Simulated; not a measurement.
Values are calculated unless marked as measured or tabulated.
Sum of <r^2> over all electrons (bohr^2) across the periodic table, ions of charge +1 in their NIST ground configurations, period by period with the f blocks last; some elements are not shown. Level of theory: Dirac Kohn-Sham, PBEsol, spin-unpolarised, spherical densities, finite nucleus; open shells fill j = l - 1/2 first; Fermi nuclear charge, rms radius of each element as measured or else 0.836 A^(1/3) + 0.57 fm (a radial shooting solver on a logarithmic mesh with Libxc functionals).

Li 0.926  Be 6.71  B 7.84  C 8.16  N 7.99  O 7.66  F 7.29  Ne 6.93
Mg 13.9  Al 16.8  Si 19.8  P 20.8  S 20.9  Cl 20.6  Ar 20.1
K 19.5  Ca 30.3  Sc 29.9  Ti 29.1  V 23.4  Cr 22.8  Mn 26.4  Fe 25.5  Co 21.0  Ni 20.4  Cu 19.8  Zn 22.5  Ga 24.4  Ge 27.9  As 29.8  Se 30.9  Br 31.3  Kr 31.4
Rb 31.3  Sr 43.6  Zr 45.1  Nb 39.7  Mo 39.2  Tc 42.9  Ru 37.6  Rh 36.8  Pd 36.0  Ag 35.2  Cd 38.3  In 40.5  Sn 44.7  Sb 47.2  Te 49.0  I 50.0  Xe 50.6
Cs 50.8  Ba 65.4  Lu 56.3  Hf 56.8  Ta 53.6  W 53.4  Re 53.2  Os 52.8  Ir 52.2  Pt 48.9  Au 48.4  Hg 50.4  Tl 52.0  Pb 55.8  Bi 58.2  Po 61.1  At 63.1  Rn 64.4
Fr 65.3  Ra 79.1  Lr 70.0  Rf 71.1  Db 71.6  Sg 71.6  Bh 71.3  Hs 71.3
La 59.9  Ce 58.9  Pr 62.1  Nd 60.8  Pm 59.6  Sm 58.5  Eu 57.4  Gd 58.9  Tb 55.3  Dy 54.3  Ho 53.4  Er 52.5  Tm 51.6  Yb 50.8
Ac 87.5  Th 88.7  Pa 85.1  U 83.7  Np 78.2  Pu 73.9  Am 72.7  Cm 78.3  Bk 70.4  Cf 69.3  Es 68.2  Fm 67.1  Md 66.1  No 65.1

Cost: 104 timed runs behind this took 0.04 to 5.3 s of wall time each (median 0.19 s), on one thread (processor not recorded).
